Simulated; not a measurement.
Fl, 114 electrons, occupied as [Rn] 5f14 6d10 7s1.75 7p2.25 (fractional occupations, a model configuration).

Calculated with a radial shooting solver on a logarithmic mesh with Libxc functionals: scalar-relativistic Kohn-Sham, exchange-only LDA, spin-polarised, spherical densities, point nucleus; open shells are filled with parallel spins first (spin-orbit coupling, left out, can overturn this in heavy ions).

Energy parts (eV):
total: -1344210.67
kinetic: 1854364.72
electron-nucleus: -3653925.81
Hartree: 473664.59
exchange: -18314.17

Orbitals (lengths in bohr, moments of r in powers of bohr; r(90%) holds 90 % of the orbital's charge):
| orbital | occ. | eigenvalue (eV) | r(90%) |
|---|---|---|---|
| 1s up | 1 | -203757.6 | 0.0180 |
| 1s down | 1 | -203757.5 | 0.0180 |
| 2s up | 1 | -41891.96 | 0.0627 |
| 2s down | 1 | -41891.95 | 0.0627 |
| 2p up | 3 | -30713.68 | 0.0669 |
| 2p down | 3 | -30713.67 | 0.0669 |
| 3s up | 1 | -11267.25 | 0.153 |
| 3s down | 1 | -11267.24 | 0.153 |
| 3p up | 3 | -8301.783 | 0.172 |
| 3p down | 3 | -8301.775 | 0.172 |
| 3d up | 5 | -6635.868 | 0.164 |
| 3d down | 5 | -6635.861 | 0.164 |
| 4s up | 1 | -3247.537 | 0.316 |
| 4s down | 1 | -3247.527 | 0.316 |
| 4p up | 3 | -2292.325 | 0.362 |
| 4p down | 3 | -2292.313 | 0.362 |
| 4d up | 5 | -1659.529 | 0.382 |
| 4d down | 5 | -1659.517 | 0.382 |
| 4f up | 7 | -1080.492 | 0.373 |
| 4f down | 7 | -1080.481 | 0.373 |
| 5s up | 1 | -859.9073 | 0.611 |
| 5s down | 1 | -859.8893 | 0.611 |
| 5p up | 3 | -540.5611 | 0.719 |
| 5p down | 3 | -540.5404 | 0.719 |
| 5d up | 5 | -308.3742 | 0.823 |
| 5d down | 5 | -308.3469 | 0.823 |
| 6s up | 1 | -164.3861 | 1.23 |
| 6s down | 1 | -164.3403 | 1.23 |
| 5f up | 7 | -97.2478 | 1.01 |
| 5f down | 7 | -97.2131 | 1.01 |
| 6p up | 3 | -76.7696 | 1.57 |
| 6p down | 3 | -76.6964 | 1.57 |
| 6d up | 5 | -16.5704 | 2.33 |
| 6d down | 5 | -16.1434 | 2.28 |
| 7s up | 1 | -15.6957 | 3.15 |
| 7s down | 0.75 | -14.5363 | 3.06 |
| 7p up | 2.25 | -3.4191 | 5.45 |
| 7p down | 0 | -1.3340 | 5.73 |

The highest occupied level is 7p up at -3.419 eV. Summed over all electrons, <r^2> = 95.78 bohr^2, which gives a Langevin (diamagnetic) susceptibility term of -75.9 x 10^-6 cm^3/mol. The density falls to 0.001 e/bohr^3 at r = 4.94 bohr. Spin moment in Bohr magnetons: 2.5.

Time and hardware: the run behind this took 0.53 s of wall time on one thread (processor not recorded).
